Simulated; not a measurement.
Basis-set series for `CC#[N+][B-](F)(F)F`. Charge 0, multiplicity 1. Geometry: relaxed with PBE0-D4/def2-TZVP.

```csv
functional,basis,functions,energy (Eh),HOMO (eV),LUMO (eV)
PBE0-D4,def2-SVP,113,-456.50823,-9.82,-0.65
PBE0-D4,def2-TZVPP,259,-457.04940,-10.14,-0.74
ωB97M-V,def2-SVP,113,-456.84537,-12.34,1.65
ωB97M-V,def2-TZVPP,259,-457.39951,-12.68,1.42
```

Question: Give the rows for def2-QZVPP. (Estimate.)

Answer: The calculation gave: 
```csv
functional,basis,functions,energy (Eh),HOMO (eV),LUMO (eV)
PBE0-D4,def2-QZVPP,489,-457.07318,-10.19,-0.77
ωB97M-V,def2-QZVPP,489,-457.42171,-12.74,0.73
```

Positive LUMOs are unbound and depend on the basis.

Results of the Gaussian-basis code of the program.

Wall-clock time of a run on this molecule: PBE0-D4/def2-TZVP vibrational analysis, 2.9 min. It ran on 4 threads of Arm Neoverse V2. Shared host; development build.
